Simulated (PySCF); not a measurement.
Compound: BMe2(malonaldehydate), C5H9BO2.
Z-matrix (Å and degrees, PBE0-D3(BJ)/def2-SVP geometry), rows numbered from 1:
```
B 
C   1  1.5918
H   2  1.1027  1  112.37
H   2  1.1018  1  110.79  3  -120.38
H   2  1.1017  1  110.99  3   120.52
C   1  1.5992  2  118.61  3  -176.97
H   6  1.1036  1  113.19  2  -178.83
H   6  1.1022  1  110.59  2    60.55
H   6  1.1022  1  110.71  2   -58.12
O   1  1.5650  2  108.26  3    59.77
C  10  1.2647  1  122.08  2  -140.83
C  11  1.3942 10  124.08  1    10.60
C  12  1.3940 11  116.44 10     8.47
O  13  1.2649 12  124.05 11    -8.42
H  11  1.1015 10  115.47  1  -172.15
H  12  1.0880 11  121.43 10   179.06
H  13  1.1014 12  120.42 11   168.66
```

Computed, not measured: PySCF, TDDFT CAM-B3LYP/def2-SVPD, vertical, gas phase, core orbitals frozen in the response.

Frontier orbitals with the atoms that hold most of them (Löwdin shares over 4%, at most four atoms; ? is withheld):

| orbital | ε (eV) | atoms |
| --- | --- | --- |
| LUMO+2 | 1.74 | B1 22%, H16 13%, C12 8%, C2 6% |
| LUMO+1 | 0.95 | C12 16%, B1 16%, C13 11%, C11 11% |
| LUMO | ? | C13 25%, C11 25%, O10 15%, O14 15% |
| HOMO | -8.40 | ? |
| HOMO-1 | -10.05 | ? |
| HOMO-2 | -10.46 | O10 29%, O14 29%, C11 8%, C13 8% |
| HOMO-3 | -10.56 | C2 22%, C6 21%, B1 16%, O14 6% |

(1) Give the leading atoms of the HOMO-1.

(2) Which atoms hold the HOMO, and with what shares?

(3) What is the LUMO energy, and the HOMO–LUMO gap?

Answers

(1) C2 (bonded to B and 3 H) 20%; B1 (bonded to 2 C and 2 O) 15%; C12 (bonded to 2 C and H) 14%; C6 (bonded to B and 3 H) 11%. By element: carbon 46% or more, boron 15%.

(2) C12 (bonded to 2 C and H) 21%; O14 (bonded to B and C) 14%; O10 (bonded to B and C) 14%; C6 (bonded to B and 3 H) 12%. By element: carbon 33% or more, oxygen 28%.

(3) ε(LUMO) = -1.25 eV; the gap is 7.14 eV (0.2626 hartree).

**Question.** The HOMO–LUMO gap is 7.14 eV. Where does the response calculation put the lowest singlet, and from which orbitals?

**Answer.** S1 is at 3.97 eV (f = 0.048), 3.18 eV below the gap, made of HOMO→LUMO (99%). Without the coupling terms of the response equations the lowest excitation would equal the gap.

**Question.** Give energy, strength and leading configuration of S1, S2, S3 and S5, and follow the Löwdin shares of the leading atoms from the occupied to the empty orbital.

**Answer.** 
- S1 (3.97 eV, f 0.048), HOMO→LUMO (99%): C12 21% → at most 16%, O14 14% → 15%, C13 at most 13% → 25%, C11 at most 13% → 25%
- S2 (4.91 eV, f 0.0010), HOMO-2→LUMO (98%): O10 29% → 15%, O14 29% → 15%, C13 8% → 25%, C11 8% → 25%
- S3 (5.85 eV, f 0.082), HOMO-1→LUMO (97%): C2 20% → at most 16%, B1 15% → at most 16%, C13 at most 12% → 25%, C11 at most 12% → 25%
- S5 (6.59 eV, f 0.0022), HOMO→LUMO+1 (94%): C12 21% → 16%, O14 14% → at most 11%, B1 at most 13% → 16%

Löwdin shares depend on the basis, the more so with diffuse functions.

The run took 1.9 min (with the writing of density and orbital grids) on one thread of an Intel Xeon 6975P-C, no GPU, shared host, and the process peaked at 1.3 GiB of memory.

One conformer stands for the species.
